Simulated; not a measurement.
Basis-set extrapolation for `B[SiH]1CC1=C` (PBE0-D4/def2-TZVP geometry, frozen core). Multiplicity 1, RHF reference.

```tsv
	def2-TZVPP	def2-QZVPP
HF	-431.243110	-431.258167
MP2 correlation	-0.708517	-0.753878
CCSD(T) correlation	-0.795573	not run
```

Energies in hartree. Use E(X) = E(∞) + A·exp(−7.88·√X) for Hartree–Fock and E(X) = E(∞) + B·X^(−2.97) for correlation, with X = 3 and 4, and add CCSD(T) minus MP2 of the smaller set to the MP2 limit.

Task: What is the CCSD(T) energy at the basis-set limit?

Result: HF limit: -431.258167 + (-0.015057) × 0.13774 = -431.26024. MP2 limit: -0.753878 + (-0.045361) × 0.74074 = -0.78748. Higher-order term: -0.795573 − (-0.708517) = -0.08706. Total: -432.13478 hartree, 252.3 kJ/mol below CCSD(T)/def2-TZVPP.

Wall-clock times of runs on this molecule (12 atoms): PBE0-D4/def2-TZVPP single point, 2.4 s; CCSD(T)/def2-TZVPP single point, 1.7 min. They ran on 4 threads of Arm Neoverse V2. The hosts were shared, and the program was a development build.
